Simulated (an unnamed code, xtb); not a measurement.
One start relaxed at several levels (xtb for GFN2-xTB, else the unnamed code in def2-TZVP; the unnamed code runs restricted): C2H8Cl2Si2, drawn as C[SiH2][Si@H](Cl)CCl.

```xyz
14

Cl     1.0949     2.8974     0.9220
Si     0.8897     1.0470    -0.0368
Si    -0.1457    -0.3898     1.3241
C     -0.0902     1.2506    -1.6153
C     -0.3974    -2.0082     0.4303
Cl    -1.7047     1.9027    -1.2506
H      2.2220     0.5187    -0.3643
H      0.6756    -0.6094     2.5235
H     -1.4520     0.1623     1.7118
H     -0.1946     0.2645    -2.1126
H      0.4445     1.9487    -2.2914
H      0.5869    -2.4181     0.1243
H     -1.0237    -1.8390    -0.4696
H     -0.9053    -2.7275     1.1049
```
Charge 0, spin multiplicity 1.

Bonds are judged by distance (1.2 times the sum of covalent radii, 1.32 for bridging hydrogen, 1.5 where pieces are held stiffly; atoms across a flat four-ring of two O, N, S or halogen bridges, and doubly bridged s-block atoms, are not joined).

```
level     first stationary point  lowering from it (kcal/mol)  final structure  point group  Cl–Si bonds (Å)  C–Cl bonds (Å)  C–Si bonds (Å)  lowest mode (cm⁻¹)  rough cost (core-s, shared machine)
--------  ----------------------  ---------------------------  ---------------  -----------  ---------------  --------------  --------------  ------------------  -----------------------------------
GFN2-xTB                 minimum                          0.0       same bonds           C1            2.025           1.790  1.899 to 1.926                  33                                    -
PBE                      minimum                          0.0       same bonds           C1            2.081           1.803  1.889 to 1.898                  38                                  800
PBE0                     minimum                          0.0       same bonds           C1            2.065           1.784  1.877 to 1.886                  39                                 2000
```

GFN2-xTB: Another start of this set ends 37.9 kcal/mol lower at this level (C[Si@H](Cl)C[SiH2]Cl; C1).
PBE: Another start of this set ends 42.9 kcal/mol lower at this level (C[SiH2][Si](C)(Cl)Cl; C1).
PBE0: Another start of this set ends 44.1 kcal/mol lower at this level (C[Si@H](Cl)C[SiH2]Cl; C1).
